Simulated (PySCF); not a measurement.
Input for PySCF:
```python
from pyscf import gto, scf, solvent

mol = gto.M(
    atom='''
S    -0.89730000    0.41930000    0.50790000
S     0.89160000    0.46690000   -0.47880000
H    -1.53250000   -0.44520000   -0.29410000
H     1.53830000   -0.44100000    0.26510000
''',
    basis='def2-svpd',
    charge=-1,
    spin=1,
    verbose=4,
)

mf = scf.UHF(mol)
mf = mf.ddCOSMO()
mf.with_solvent.eps = 32.613
mf.kernel()
```

**Question.** Predict the <S^2> from PySCF with HF/def2-SVPD, ddCOSMO(methanol).

**Answer.** 0.765

**Question.** What is the computed Mulliken (on the basis functions themselves) charges in atom order (HF/def2-SVPD, ddCOSMO(methanol))?

**Answer.** S1 -0.72, S2 -0.72, H3 0.22, H4 0.22

**Question.** Predict the number of basis functions from HF/def2-SVPD, ddCOSMO(methanol).

**Answer.** 70

**Question.** What is the computed HOMO energy (HF/def2-SVPD, ddCOSMO(methanol))?

**Answer.** -3.49 eV

**Question.** Estimate the total energy that HF/def2-SVPD, ddCOSMO(methanol) returns for this input.

**Answer.** -796.0045 Eh

These values belong to the state on which the SCF converged, which isn't shown to be the lowest.
